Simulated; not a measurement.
PBE against B3LYP (VWN5) for [GeHF4]−, multiplicity 1. Each level is taken at its own relaxed geometries (where no basis is named, def2-TZVPD; DFT functionals carry a dispersion term only where D3 is named).

The structure compared is the lowest at B3LYP (VWN5) among those that both levels reach and that pass the checks made (modes over 15 cm⁻¹, clear bonding, no singlet with degenerate open orbitals and, where defined, T1 under 0.022 for singlets or 0.03 for open shells and <S²> within 0.1 of the pure value). Its geometry at B3LYP (VWN5):

```xyz
6

Ge     0.0000    -0.0576    -0.0348
F      0.0000    -0.0069     1.7324
F      1.8312    -0.0428    -0.0261
F      0.0000     1.5303    -0.8121
F     -1.8312    -0.0428    -0.0261
H      0.0000    -1.3804    -0.8334
```
Charge -1, spin multiplicity 1.

```
quantity                                                                                                                                    PBE  B3LYP (VWN5)  PBE − B3LYP (VWN5)
----------------------------------------------------------------------------------------------------------------------------------------  -----  ------------  ------------------
C4v saddle (square pyramidal, H at the apex, trans F/F, F/F; mode on F atoms) above the C2v minimum (kcal/mol)                              2.9           3.2                -0.3
trigonal bipyramidal, trans F/H (C3v) above trigonal bipyramidal, trans F/F (C2v) [sorted bond angles differing by up to 59°] (kcal/mol)    2.8           3.6                -0.7
shortest F–Ge bond (Å)                                                                                                                    1.784         1.768              +0.016
longest F–Ge bond (Å)                                                                                                                     1.846         1.831              +0.014
mean Ge–H bond (Å)                                                                                                                        1.558         1.545              +0.013
highest mode (cm⁻¹)                                                                                                                        2007          2081                 -74
harmonic zero-point energy (kcal/mol)                                                                                                      9.83         10.27               -0.44
```

Energy differences are electronic, without zero-point terms. The ab initio and DFT runs are restricted. Only some starts were tried; other isomers or loose complexes may lie lower. Modes are matched by rank, not by symmetry. 

B3LYP (VWN5) is itself an approximate functional, so these are differences between two approximations. Differences are taken before rounding.
Bonds are judged by distance (1.2 times the sum of covalent radii, 1.32 for bridging hydrogen, 1.5 where pieces are held stiffly; atoms across a flat four-ring of two O, N, S or halogen bridges, and doubly bridged s-block atoms, are not joined).
